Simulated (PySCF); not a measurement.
The PySCF input:
```python
from pyscf import gto, scf, dft

mol = gto.M(
    atom='''
O     0.07101639   -0.66456001    0.19109071
C    -0.06692834    0.67303357   -0.09082657
C     1.35818535   -1.19034893    0.02589577
C    -1.44549983    1.21108447   -0.04695723
H     0.68863969    1.12953665   -0.71319426
H     1.29299347   -2.25508650    0.24458366
H     1.71840718   -1.04941663   -1.00022698
H     2.07110162   -0.72074430    0.71400912
H    -1.97038421    1.09659057   -1.00448575
H    -2.01653063    0.67958044    0.71033681
H    -1.42690127    2.27340509    0.19157975
''',
    basis='sto-3g',
    spin=1,
    verbose=4,
)

mf = dft.UKS(mol)
mf.xc = 'tpss'
mf.kernel()
```

Task: Estimate the dipole moment that TPSS/STO-3G (PySCF) returns for this input.

Result: 1.06 D

Task: What is the computed Mulliken (on the basis functions themselves) charges in atom order (TPSS/STO-3G)?

Result: O1 -0.17, C2 -0.02, C3 -0.10, C4 -0.22, H5 0.04, H6 0.09, H7 0.08, H8 0.08, H9 0.07, H10 0.08, H11 0.08

Task: Estimate the nuclear repulsion energy that TPSS/STO-3G returns for this input.

Result: 125.2764 Eh

Task: Give the HOMO energy at the level TPSS/STO-3G.

Result: -0.42 eV

Task: What is the computed <S^2> (TPSS/STO-3G)?

Result: 0.752

Task: What total energy does TPSS/STO-3G give?

Result: -191.2821 Eh

These values belong to the state on which the SCF converged, which isn't shown to be the lowest.
